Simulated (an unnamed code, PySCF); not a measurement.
Species: C3H7Si, charge 0, multiplicity 2. SMILES: C=[C]C[SiH3]
Coordinates optimised at B3LYP-D3(BJ)/def2-TZVP (unnamed code):
```
C
H 1 1.0946
H 1 1.1019 2 106.85
C 1 1.4576 2 111.13 3 120.76
C 4 1.3061 1 141.69 2 -130.79
H 5 1.0848 4 122.47 1 -175.99
H 5 1.0933 6 116.11 4 179.44
Si 1 1.8976 2 108.12 3 -116.24
H 8 1.4799 1 109.62 2 176.01
H 8 1.4799 9 109.49 1 -120.84
H 8 1.4831 9 109.32 10 -119.57
```
Charge 0, spin multiplicity 2.

Wanted: size of the dipole moment, in D. Terms: 6-311+G** with 5d, 6d on Na to Ar in the unnamed code; UHF or UKS for open shells; spin-orbit terms left out; LANL2DZ with its own core potentials from Na on; non-relativistic; 6-31G* and kin with 6d, 5d where marked; dispersion terms only where a functional's name holds one. Ab initio and DFT rows: single points at B3LYP-D3(BJ) geometries (unnamed code).

```tsv
level	program	size of the dipole moment (D)
SVWN5/6-31G*	unnamed code	0.94
PBE/3-21G	unnamed code	0.89
PBE/LANL2DZ	unnamed code	1.06
PBE/6-31G*	unnamed code	0.89
PBE/def2-SVP	unnamed code	0.87
B3LYP/LANL2DZ	unnamed code	1.04
B3LYP/6-31G*	unnamed code	0.87
B3LYP/6-31+G*	unnamed code	0.95
B3LYP/6-31G**	unnamed code	0.87
B3LYP/def2-SVP	unnamed code	0.85
PBE0/6-311+G**	unnamed code	0.95
M06-2X/6-31G* (5d)	PySCF	0.83
B3PW91/6-31G* (5d)	PySCF	0.89
```

No value to compare with is used here. The 13 habitual levels span 0.83 (M06-2X/6-31G* (5d)) to 1.06 D (PBE/LANL2DZ).

The levels are drawn from those run, B3LYP/6-31G* more often than the rest, none by its result; left out are runs that failed, that the program found above a lower state of the same kind, or whose <S^2> lies over 0.5 above the pure value.
